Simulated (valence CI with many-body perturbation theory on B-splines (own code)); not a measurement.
# Forbidden lines of No29+

Calculated by valence CI with perturbative core correlation (CI+MBPT): five valence electrons over a frozen Dirac-Fock core [Xe] 4f14, radial functions for each j: 7 s, 7 p, 8 d, 6 f, 4 g, 1 h, with the one-electron correlation potential Σ1 (screened to all orders), the two-electron term Σ2, the three-electron term Σ3, Breit, model QED; selected single and double excitations, second order for the rest, scaled by the run's own slope (own B-spline code, finite nucleus).

The last digits are not significant, and no measured levels were compared; by estimate large intervals hold to a few tenths of a per cent, small ones and those within an open d or f shell to about a per cent. Among the levels kept, up to 270 cm⁻¹ of a level comes from second order outside the variational space, and about a tenth of that is noise between levels of different J, which matters for small intervals. Excitations out of the core, of the other parity, are not computed and may begin above about 103 eV (a cautious bound); beyond it only levels of the ground parity were kept, without lifetimes.

Lines 1 to 50 of 120 in falling wavelength, among levels below 103.03 eV, chosen from the decays that carry over 1 % of a level's rate. Wavelengths and rates use the calculated energies. Electric multipoles are in the length gauge, E1 and E2 with the static RPA response of the core. Weak lines are less certain than strong ones. Lines between different terms over intervals too small for the method are left out, as are lines whose strength nearly cancels. Branching is blank where the lifetime is uncertain.

Levels are named by their leading jj configuration (3d3/2^4 stands for four electrons in 3d with j = 3/2), which in mixed levels can hold well under half, so a name can repeat and another be missing. Letters in brackets count levels of one name in rising energy.

```
λ vac (nm)                        Upper                        Lower  Type   A (s⁻¹)  Branch %
      1558     (5d3/2^3 5d5/2^2) J=11/2  (5d3/2^3 5d5/2^2) J=7/2 [a]    E2  4.57e-07          
      1107      (5d3/2^3 5d5/2^2) J=9/2     (5d3/2^3 5d5/2^2) J=11/2    M1  5.65e+00       4.3
     647.3      (5d3/2^3 5d5/2^2) J=9/2  (5d3/2^3 5d5/2^2) J=7/2 [a]    M1  3.35e+01      25.3
     521.7  (5d3/2^3 5d5/2^2) J=5/2 [b]  (5d3/2^3 5d5/2^2) J=3/2 [a]    M1  4.89e+01       1.8
     378.7      (5d3/2^3 5d5/2^2) J=1/2  (5d3/2^3 5d5/2^2) J=3/2 [a]    M1  3.73e+02      58.3
     315.6  (5d3/2^3 5d5/2^2) J=7/2 [b]  (5d3/2^3 5d5/2^2) J=7/2 [a]    M1  5.65e+01       3.0
     252.2  (5d3/2^2 5d5/2^3) J=9/2 [c]  (5d3/2^2 5d5/2^3) J=9/2 [b]    M1  3.66e+02       1.0
     218.6  (5d3/2^3 5d5/2^2) J=3/2 [b]  (5d3/2^3 5d5/2^2) J=5/2 [b]    M1  1.59e+02       1.7
     209.0  (5d3/2^3 5d5/2^2) J=5/2 [b]  (5d3/2^3 5d5/2^2) J=5/2 [a]    M1  7.50e+02      28.1
     162.5  (5d3/2^2 5d5/2^3) J=3/2 [c]  (5d3/2^2 5d5/2^3) J=5/2 [c]    M1  8.33e+02       2.1
     154.1  (5d3/2^3 5d5/2^2) J=3/2 [b]  (5d3/2^3 5d5/2^2) J=3/2 [a]    M1  4.81e+02       5.1
     109.2  (5d3/2^2 5d5/2^3) J=5/2 [d]  (5d3/2^2 5d5/2^3) J=5/2 [b]    M1  1.51e+03       2.2
     106.9  (5d3/2^3 5d5/2^2) J=3/2 [b]  (5d3/2^3 5d5/2^2) J=5/2 [a]    M1  3.75e+02       3.9
     96.12  (5d3/2^2 5d5/2^3) J=1/2 [a]  (5d3/2^3 5d5/2^2) J=3/2 [b]    M1  7.36e+03       5.5
     91.17  (5d3/2^2 5d5/2^3) J=3/2 [a]  (5d3/2^3 5d5/2^2) J=3/2 [b]    M1  3.72e+03       2.0
     89.91  (5d3/2^2 5d5/2^3) J=5/2 [b]  (5d3/2^3 5d5/2^2) J=3/2 [b]    M1  4.38e+03       4.2
     89.02  (5d3/2^2 5d5/2^3) J=5/2 [d]  (5d3/2^2 5d5/2^3) J=7/2 [a]    M1  1.71e+03       2.5
     76.09  (5d3/2^2 5d5/2^3) J=5/2 [c]  (5d3/2^3 5d5/2^2) J=3/2 [b]    M1  2.40e+04      18.7
     74.68  (5d3/2^2 5d5/2^3) J=9/2 [a]  (5d3/2^3 5d5/2^2) J=7/2 [b]    M1  9.74e+03      13.5
     73.40  (5d3/2^2 5d5/2^3) J=7/2 [a]  (5d3/2^3 5d5/2^2) J=5/2 [b]    M1  1.70e+04      15.8
     73.33  (5d3/2^2 5d5/2^3) J=5/2 [a]  (5d3/2^3 5d5/2^2) J=3/2 [a]    M1  4.19e+03       2.2
     71.65  (5d3/2^2 5d5/2^3) J=5/2 [a]  (5d3/2^3 5d5/2^2) J=7/2 [a]    M1  1.21e+04       6.3
     71.28    (5d3/2 5d5/2^4) J=3/2 [a]  (5d3/2^2 5d5/2^3) J=1/2 [b]    M1  3.78e+03       1.5
     70.70  (5d3/2^3 5d5/2^2) J=5/2 [a]        (5d3/2^4 5d5/2) J=5/2    M1  9.18e+04     100.0
     70.15  (5d3/2^2 5d5/2^3) J=1/2 [a]      (5d3/2^3 5d5/2^2) J=1/2    M1  3.71e+04      27.6
     69.86  (5d3/2^2 5d5/2^3) J=7/2 [a]      (5d3/2^3 5d5/2^2) J=9/2    M1  2.40e+04      22.3
     69.02  (5d3/2^2 5d5/2^3) J=1/2 [b]  (5d3/2^3 5d5/2^2) J=3/2 [b]    M1  2.78e+03       2.9
     67.82     (5d3/2^2 5d5/2^3) J=11/2      (5d3/2^3 5d5/2^2) J=9/2    M1  1.06e+04      14.7
     67.73  (5d3/2^2 5d5/2^3) J=5/2 [b]  (5d3/2^3 5d5/2^2) J=7/2 [b]    M1  1.14e+04      11.0
     67.48  (5d3/2^2 5d5/2^3) J=3/2 [a]      (5d3/2^3 5d5/2^2) J=1/2    M1  8.75e+03       4.7
     67.19    (5d3/2 5d5/2^4) J=7/2 [a]  (5d3/2^2 5d5/2^3) J=5/2 [c]    M1  1.78e+04       8.8
     66.61  (5d3/2^2 5d5/2^3) J=9/2 [a]      (5d3/2^3 5d5/2^2) J=9/2    M1  8.68e+02       1.2
     66.38    (5d3/2 5d5/2^4) J=5/2 [a]  (5d3/2^2 5d5/2^3) J=3/2 [a]    M1  2.10e+04       7.1
     66.10        (5d3/2 5d5/2^4) J=9/2  (5d3/2^2 5d5/2^3) J=7/2 [c]    M1  1.43e+04       9.9
     65.04    (5d3/2 5d5/2^4) J=3/2 [a]  (5d3/2^2 5d5/2^3) J=5/2 [c]    M1  1.90e+04       7.6
     64.63    (5d3/2 5d5/2^4) J=7/2 [a]  (5d3/2^2 5d5/2^3) J=9/2 [b]    M1  1.61e+04       7.9
     64.34  (5d3/2^2 5d5/2^3) J=3/2 [a]  (5d3/2^3 5d5/2^2) J=5/2 [b]    M1  3.22e+04      17.3
     63.91     (5d3/2^2 5d5/2^3) J=11/2     (5d3/2^3 5d5/2^2) J=11/2    M1  6.19e+04      85.3
     63.71  (5d3/2^2 5d5/2^3) J=5/2 [b]  (5d3/2^3 5d5/2^2) J=5/2 [b]    M1  3.73e+04      36.1
     63.05  (5d3/2^2 5d5/2^3) J=7/2 [a]  (5d3/2^3 5d5/2^2) J=7/2 [a]    M1  3.91e+04      36.2
     62.83  (5d3/2^2 5d5/2^3) J=9/2 [a]     (5d3/2^3 5d5/2^2) J=11/2    M1  2.40e+04      33.1
     62.37    (5d3/2 5d5/2^4) J=5/2 [b]  (5d3/2^2 5d5/2^3) J=7/2 [c]    M1  9.91e+03       6.2
     61.92       (5d3/2 5d5/2^4) J=11/2  (5d3/2^2 5d5/2^3) J=9/2 [b]    M1  1.45e+04       9.1
     61.76  (5d3/2^2 5d5/2^3) J=9/2 [b]  (5d3/2^3 5d5/2^2) J=7/2 [b]    M1  1.09e+04       8.9
     60.59  (5d3/2^2 5d5/2^3) J=5/2 [a]  (5d3/2^3 5d5/2^2) J=5/2 [a]    M1  1.74e+05      91.2
     60.45  (5d3/2^2 5d5/2^3) J=7/2 [b]  (5d3/2^3 5d5/2^2) J=7/2 [b]    M1  1.25e+04      33.6
     60.39  (5d3/2^2 5d5/2^3) J=9/2 [a]  (5d3/2^3 5d5/2^2) J=7/2 [a]    M1  3.75e+04      51.9
     59.91  (5d3/2^3 5d5/2^2) J=7/2 [a]        (5d3/2^4 5d5/2) J=5/2    M1  4.46e+04      99.4
     59.58  (5d3/2^2 5d5/2^3) J=5/2 [c]  (5d3/2^3 5d5/2^2) J=7/2 [b]    M1  3.64e+04      28.4
     59.19  (5d3/2^2 5d5/2^3) J=1/2 [a]  (5d3/2^3 5d5/2^2) J=3/2 [a]    M1  8.99e+04      66.8
```

Time and hardware: the calculation behind this needed 16 min of wall time on one thread of Intel Xeon at 2.3 GHz. The host was shared with other jobs.
